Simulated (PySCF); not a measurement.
Intended: zinc atom (Zn), singlet, MN15/3-21G (PySCF).

Input for PySCF:
```python
from pyscf import gto, scf, dft

mol = gto.Mole()
mol.atom = '''
    Zn    0.000000    0.000000    0.000000
'''
mol.basis = '3-21g'
mol.charge = 0
mol.spin = 0
mol.verbose = 4
mol.build()

mf = dft.RKS(mol)
mf.XC = 'mn15'
mf.kernel()
mf.analyze()
```

What the program printed (banner, timings and long lists left out):

```
PySCF version 2.14.0

[INPUT] verbose = 4
[INPUT] num. atoms = 1
[INPUT] num. electrons = 30
[INPUT] charge = 0
[INPUT] spin (= nelec alpha-beta = 2S) = 0
[INPUT] symmetry False subgroup None
[INPUT] Mole.unit = angstrom
[INPUT] Symbol           X                Y                Z      unit          X                Y                Z       unit  Magmom
[...]
nuclear repulsion = 0
number of shells = 11
number of NR pGTOs = 54
number of NR cGTOs = 27
basis = 3-21g
ecp = {}

******** <class 'pyscf.dft.rks.RKS'> ********
method = RKS
initial guess = minao
damping factor = 0
level_shift factor = 0
DIIS = <class 'pyscf.scf.diis.CDIIS'>
diis_start_cycle = 1
diis_space = 8
diis_damp = 0
SCF conv_tol = 1e-09
SCF conv_tol_grad = None
SCF max_cycles = 50
direct_scf = True
direct_scf_tol = 1e-13
XC library pyscf.dft.libxc version 7.1.2
    S. Lehtola, C. Steigemann, M. J. T. Oliveira, and M. A. L. Marques,  SoftwareX 7, 1–5 (2018)
XC functionals = LDA,VWN
    P. A. M. Dirac,  Math. Proc. Cambridge Philos. Soc. 26, 376 (1930)
    F. Bloch,  Z. Phys. 57, 545 (1929)
    S. H. Vosko, L. Wilk, and M. Nusair,  Can. J. Phys. 58, 1200 (1980)
radial grids:
    Treutler-Ahlrichs [JCP 102, 346 (1995); DOI:10.1063/1.469408] (M4) radial grids

becke partition: Becke, JCP 88, 2547 (1988); DOI:10.1063/1.454033
pruning grids: <function nwchem_prune>
grids dens level: 3
symmetrized grids: False
atomic radii adjust function: <function treutler_atomic_radii_adjust>
small_rho_cutoff = 0
<class 'pyscf.dft.rks.RKS'> does not have attributes  XC
Set gradient conv threshold to 3.16228e-05
Initial guess from minao.
tot grids = 20640
init E= -1766.13169901869
[...]
cycle= 1 E= -1767.52613049597  delta_E= -1.39  |g|= 0.536  |ddm|= 0.173

WARN: HOMO -0.00332200397653455 == LUMO -0.00332200397653315

cycle= 2 E= -1753.71780362029  delta_E= 13.8  |g|= 5.25  |ddm|= 3.41
[...]
cycle= 3 E= -1767.52923614058  delta_E= -13.8  |g|= 0.454  |ddm|= 3.44
[...]
cycle= 4 E= -1767.54804012895  delta_E= -0.0188  |g|= 0.0839  |ddm|= 0.649
[...]
cycle= 5 E= -1767.5485500768  delta_E= -0.00051  |g|= 0.00392  |ddm|= 0.0526
[...]
cycle= 6 E= -1767.54855128345  delta_E= -1.21e-06  |g|= 5.72e-05  |ddm|= 0.00317
[...]
cycle= 7 E= -1767.5485512837  delta_E= -2.54e-10  |g|= 3.57e-06  |ddm|= 5.28e-05
[...]
Extra cycle  E= -1767.5485512837  delta_E= 1.14e-12  |g|= 3.83e-06  |ddm|= 7.27e-06
converged SCF energy = -1767.5485512837
**** SCF Summaries ****
Total Energy =                       -1767.548551283701499
Nuclear Repulsion Energy =               0.000000000000000
One-electron Energy =                -2477.509192513751259
Two-electron Energy =                  709.960641230049760
Two-electron Coulomb Energy =          778.338824195031293
DFT Exchange-Correlation Energy =      -68.378182964981491
HOMO-LUMO gap [eV] =                     2.213329282110987
**** MO energy ****
[...]
 ** Mulliken pop on meta-lowdin orthogonal AOs  **
 ** Mulliken pop  **
[...]
 ** Mulliken atomic charges  **
charge of    0Zn =      0.00000
Dipole moment(X, Y, Z, Debye):  0.00000,  0.00000,  0.00000
```

Diagnose this run.

The functional was set on a name that is no attribute, so the default LDA ran. The run ends without an error, but with the wrong result: -1767.54855 Eh against -1770.28980 Eh for the correct input (2.74 Eh). Signs: functional in use LDA,VWN in place of mn15. Mend: mf.xc.
```diff
 mf = dft.RKS(mol)
-mf.XC = 'mn15'
+mf.xc = 'mn15'
 mf.kernel()
```
